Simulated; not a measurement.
Cost and result up the ladder for dibenziodolium hydroxide (C12H9IO) (23 atoms). Charge 0, multiplicity 1. Geometry: PBE0-D4/def2-SVP.

Cartesian coordinates in Å:
```
O -2.227 -1.019 3.242
H -3.048 -0.520 3.134
C 2.587 2.609 0.475
C 2.556 2.131 -0.838
C 1.655 1.138 -1.207
C 0.769 0.611 -0.257
C 0.809 1.097 1.056
C 1.709 2.091 1.427
I -0.662 0.168 2.370
C -1.031 -0.843 0.551
C -1.988 -1.838 0.469
C -2.170 -2.462 -0.764
C -1.396 -2.081 -1.863
C -0.433 -1.085 -1.743
C -0.223 -0.438 -0.516
H 3.299 3.389 0.756
H 3.245 2.539 -1.582
H 1.643 0.775 -2.237
H 1.736 2.468 2.454
H -2.542 -2.095 1.376
H -2.917 -3.253 -0.865
H -1.542 -2.573 -2.827
H 0.169 -0.806 -2.611
```

The program on 4 threads of Arm Neoverse V2 on a shared host. Times are rough, and most runs start from the orbitals of an earlier one. PBE0-D4/def2-TZVP serves as the yardstick here, not as an exact answer. Differences are given only for rows in sets of like size (and for xTB, whose basis is part of the method), since another set adds its own error. Binding counts from free atoms at the same level (O triplet, H doublet, C triplet, I doublet; other spins of the atoms weren't run), without zero-point energy or a counterpoise term.

In the def2 sets I takes a core potential; there is no spin–orbit coupling. Correlated methods freeze 17 core orbitals; core or outer-core shells of I are correlated, in sets that lack core-valence functions. The rows differ in basis, and correlated rows in double-zeta sets carry the largest basis error.

Run but left out: HF/STO-3G (restricted singlet, unstable in another Hartree–Fock run and untested here).

Correlated methods converge slowly with the basis, most of all in double-zeta sets.

```csv
level,functions,binding energy per atom (eV),difference from PBE0-D4/def2-TZVP (eV),remarks
PBE-D4/def2-SVP,253,5.24,–,–
PBE0-D4/def2-TZVP (with forces),507,5.05,0.00,–
r2SCAN-D4/def2-TZVP (with forces),507,5.00,-0.05,–
MP2/def2-SVP,253,4.88,–,restricted SCF unstable
PBE0-D4/def2-SVP,253,5.11,–,–
PBE-D4/def2-TZVP,507,5.18,0.14,–
B97M-V/def2-TZVP,507,4.97,-0.08,–
BHLYP-D4/def2-TZVP,507,4.75,-0.29,–
```

Question: Estimate how long each takes.

Answer: PBE-D4/def2-SVP 5 s; PBE0-D4/def2-SVP 9.5 s; MP2/def2-SVP 11 s; PBE-D4/def2-TZVP 13 s; r2SCAN-D4/def2-TZVP (with forces) 28 s; PBE0-D4/def2-TZVP (with forces) 45 s; BHLYP-D4/def2-TZVP 46 s; B97M-V/def2-TZVP 49 s. On shared hardware such times vary by a factor of up to 3.
